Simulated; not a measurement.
Isoelectronic series with 38 electrons, all held in the configuration [Kr] 4d2, which need not be the ground one along the series. All-electron calculation, Dirac Kohn-Sham, PBE, spin-unpolarised, spherical densities, point nucleus; open shells fill j = l - 1/2 first. Program: a radial shooting solver on a logarithmic mesh with Libxc functionals. Total energies (hartree) and mean radii <r> (bohr) (* marks an orbital that is empty in some or all of the ions):

| ion | E (hartree) | 5s1/2* | 4d5/2* | 4d3/2 | 4p3/2 | 4p1/2 | 4s1/2 |
|---|---|---|---|---|---|---|---|
| Sn12+ | -6131.15001 | 1.491 | 0.8801 | 0.8738 | 0.8162 | 0.7956 | 0.7707 |
| Ce20+ | -8701.5980 | 1.087 | 0.6418 | 0.6361 | 0.6246 | 0.6048 | 0.5972 |
| Dy28+ | -11783.8794 | 0.8585 | 0.5091 | 0.5033 | 0.5071 | 0.4868 | 0.4860 |
| W36+ | -15414.2172 | 0.7077 | 0.4230 | 0.4169 | 0.4268 | 0.4053 | 0.4077 |
| Pb44+ | -19641.7498 | 0.5996 | 0.3621 | 0.3557 | 0.3681 | 0.3451 | 0.3490 |
| Th52+ | -24534.5490 | 0.5172 | 0.3166 | 0.3098 | 0.3232 | 0.2982 | 0.3029 |
| Cf60+ | -30190.6038 | 0.4518 | 0.2812 | 0.2739 | 0.2876 | 0.2602 | 0.2653 |
| Sg68+ | -36759.6118 | 0.3978 | 0.2528 | 0.2451 | 0.2586 | 0.2283 | 0.2335 |
| Fl76+ | -44492.3398 | 0.3516 | 0.2295 | 0.2214 | 0.2346 | 0.2005 | 0.2058 |

Timing: 9 timed runs behind this took 0.1 to 0.12 s of wall time each (median 0.11 s), on one thread (processor not recorded).
